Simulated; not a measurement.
Reaction (redistribution): `[CH3][AlH][B](F)[GeH3]` + `[OH][SnH2][Cl]` → `F[B](Cl)[GeH3]` + `[CH3][AlH][SnH2][OH]`

Calculated with an electronic-structure code (gas phase, PBE0-D4/def2-TZVP geometries, no zero-point term in ΔE). CBS: MP2 limit from def2 TZ/QZ plus the TZ coupled-cluster correction, frozen cores. Functionals use def2-TZVPP. def2 core potentials past Kr. For Ge, Sn outer-core shells are correlated without core-valence functions, which leaves a few kJ/mol of doubt a bond. Scalar relativity is left out up to krypton. Each species was taken in one conformer, which may not be the lowest.

Problem. Is it downhill or uphill in electronic energy at CCSD(T)/CBS, and by how much? (Best estimate.)

Solution. The calculation gave: Downhill: ΔE = -0.91 eV.

Problem. What do these levels give: r2SCAN-D4, ωB97M-V, HF/def2-TZVPP, CCSD/def2-TZVPP, HF/CBS(def2), MP2/CBS(def2)? (Estimate.)

Solution. The calculation gave: r2SCAN-D4 -0.97, ωB97M-V -0.93, HF/def2-TZVPP -0.81, CCSD/def2-TZVPP -0.93, HF/CBS(def2) -0.79, MP2/CBS(def2) -0.99 eV.

Largest T1 diagnostic among the species: 0.013.

In def2-TZVPP, CCSD(T) changes the Hartree–Fock value by −0.13 eV (the triples alone add −0.01 eV) and MP2 changes it by −0.22 eV.

Wall-clock times of runs on species here (6 to 12 atoms): PBE0-D4/def2-TZVPP single point (4 runs), 1.9 to 3.8 s each; CCSD(T)/def2-TZVPP single point (4 runs), 31 s to 5.4 min each. They ran on 2 to 4 threads of AMD EPYC 7B13 or Arm Neoverse V1 (where recorded). Some hosts were shared, and the program was a development build.
